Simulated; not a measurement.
Nd III, 58 electrons, occupied as [Xe] 4f4 (the NIST ground configuration).

Method: scalar-relativistic Kohn-Sham, PBE, spin-polarised, spherical densities, finite nucleus; open shells are filled with parallel spins first (spin-orbit coupling, left out, can overturn this in heavy ions); Fermi nuclear charge, rms radius 4.9123 fm; computed with a radial shooting solver on a logarithmic mesh with Libxc functionals.

Energy parts (hartree):
| part | energy |
|---|---|
| total | -9622.9462 |
| kinetic | 10240.7715 |
| electron-nucleus | -23344.1454 |
| Hartree | 3702.3973 |
| exchange-correlation | -221.9697 |

Orbitals (lengths in bohr, moments of r in powers of bohr; r(max) is where P^2 peaks):
[
 {"orbital": "1s down", "occ.": "1", "eigenvalue (hartree)": "-1595.299", "<r^2>": "0.0007600", "<1/r>": "66.04", "r(max)": "0.01510"},
 {"orbital": "1s up", "occ.": "1", "eigenvalue (hartree)": "-1595.299", "<r^2>": "0.0007600", "<1/r>": "66.04", "r(max)": "0.01510"},
 {"orbital": "2s up", "occ.": "1", "eigenvalue (hartree)": "-258.4161", "<r^2>": "0.01203", "<1/r>": "15.26", "r(max)": "0.08550"},
 {"orbital": "2s down", "occ.": "1", "eigenvalue (hartree)": "-258.4158", "<r^2>": "0.01203", "<1/r>": "15.26", "r(max)": "0.08550"},
 {"orbital": "2p up", "occ.": "3", "eigenvalue (hartree)": "-231.0709", "<r^2>": "0.009624", "<1/r>": "14.39", "r(max)": "0.06892"},
 {"orbital": "2p down", "occ.": "3", "eigenvalue (hartree)": "-231.0707", "<r^2>": "0.009623", "<1/r>": "14.39", "r(max)": "0.06892"},
 {"orbital": "3s up", "occ.": "1", "eigenvalue (hartree)": "-56.43423", "<r^2>": "0.08106", "<1/r>": "5.561", "r(max)": "0.2438"},
 {"orbital": "3s down", "occ.": "1", "eigenvalue (hartree)": "-56.39521", "<r^2>": "0.08099", "<1/r>": "5.564", "r(max)": "0.2437"},
 {"orbital": "3p up", "occ.": "3", "eigenvalue (hartree)": "-47.80848", "<r^2>": "0.08111", "<1/r>": "5.255", "r(max)": "0.2387"},
 {"orbital": "3p down", "occ.": "3", "eigenvalue (hartree)": "-47.76966", "<r^2>": "0.08102", "<1/r>": "5.258", "r(max)": "0.2387"},
 {"orbital": "3d up", "occ.": "5", "eigenvalue (hartree)": "-35.83510", "<r^2>": "0.06884", "<1/r>": "4.986", "r(max)": "0.1961"},
 {"orbital": "3d down", "occ.": "5", "eigenvalue (hartree)": "-35.80512", "<r^2>": "0.06873", "<1/r>": "4.989", "r(max)": "0.1960"},
 {"orbital": "4s up", "occ.": "1", "eigenvalue (hartree)": "-11.63357", "<r^2>": "0.4165", "<1/r>": "2.325", "r(max)": "0.5653"},
 {"orbital": "4s down", "occ.": "1", "eigenvalue (hartree)": "-11.52688", "<r^2>": "0.4161", "<1/r>": "2.326", "r(max)": "0.5651"},
 {"orbital": "4p up", "occ.": "3", "eigenvalue (hartree)": "-8.80978", "<r^2>": "0.4708", "<1/r>": "2.142", "r(max)": "0.5901"},
 {"orbital": "4p down", "occ.": "3", "eigenvalue (hartree)": "-8.70220", "<r^2>": "0.4704", "<1/r>": "2.143", "r(max)": "0.5898"},
 {"orbital": "4d up", "occ.": "5", "eigenvalue (hartree)": "-4.79524", "<r^2>": "0.5810", "<1/r>": "1.871", "r(max)": "0.6190"},
 {"orbital": "4d down", "occ.": "5", "eigenvalue (hartree)": "-4.68665", "<r^2>": "0.5813", "<1/r>": "1.872", "r(max)": "0.6184"},
 {"orbital": "5s up", "occ.": "1", "eigenvalue (hartree)": "-1.98935", "<r^2>": "2.412", "<1/r>": "0.9022", "r(max)": "1.318"},
 {"orbital": "5s down", "occ.": "1", "eigenvalue (hartree)": "-1.92030", "<r^2>": "2.465", "<1/r>": "0.8904", "r(max)": "1.327"},
 {"orbital": "5p up", "occ.": "3", "eigenvalue (hartree)": "-1.30573", "<r^2>": "3.290", "<1/r>": "0.7648", "r(max)": "1.492"},
 {"orbital": "5p down", "occ.": "3", "eigenvalue (hartree)": "-1.25259", "<r^2>": "3.391", "<1/r>": "0.7512", "r(max)": "1.508"},
 {"orbital": "4f up", "occ.": "4", "eigenvalue (hartree)": "-0.56887", "<r^2>": "1.535", "<1/r>": "1.266", "r(max)": "0.6633"},
 {"orbital": "4f down", "occ.": "0", "eigenvalue (hartree)": "-0.47488", "<r^2>": "1.762", "<1/r>": "1.229", "r(max)": "0.6646"}
]

The highest occupied level is 4f up at -15.480 eV. Spin moment in Bohr magnetons: 4. For comparison, the ionisation energy in NIST's Atomic Spectra Database is 22.09 eV (semi-empirical). In exact Kohn-Sham theory the highest level is minus the ionisation energy, but local and semilocal functionals leave it too shallow, through self-interaction and a potential that decays too fast; potentials with the right tail come closer.

The calculation behind this took 0.3 s of wall time on one thread (processor not recorded).
